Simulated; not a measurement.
Values are calculated unless marked as measured or tabulated.
Rg I, 111 electrons, occupied as [Rn] 5f14 6d10 7s0.75 7d0.25 (fractional occupations, a model configuration). Code: a radial shooting solver on a logarithmic mesh with Libxc functionals. Model: Dirac Kohn-Sham, PBE, spin-unpolarised, spherical densities, point nucleus; open shells fill j = l - 1/2 first.

Normalised radial functions P(r) = r R(r) (large component), r in bohr:

```
   r/bohr * 6d3/2 (the largest magnitude, 0.847, reaches the edge; | marks zero)
0.0006567                             *
0.0009642                             *
 0.001404                             *
 0.002062                             *
 0.003003                             *
 0.004409                             *
 0.006421                             *
 0.009427                             *
  0.01373                             |*
  0.02016                             | *
  0.02936                             |  *
   0.0431                             |    *
  0.06277                             |      *
  0.09216                             |   *
   0.1342                          *  |
   0.1971                    *        |
    0.287                           * |
   0.4214                             |           *
   0.6137                             |      *
    0.901              *              |
    1.312  *                          |
    1.927       *                     |
    2.806                 *           |
     4.12                         *   |
        6                            *|
    8.809                             *
    12.83                             *
    18.84                             *
    27.43                             *
    40.28                             *
    58.66                             *
```

6d3/2: eigenvalue -9.881 eV, 3 radial nodes at r = 0.117, 0.299, 0.706 bohr, <r> = 1.75 bohr, 90 % of the charge inside 2.68 bohr.

Run time: the run behind this took 0.89 s (wall time) on one thread (processor not recorded).
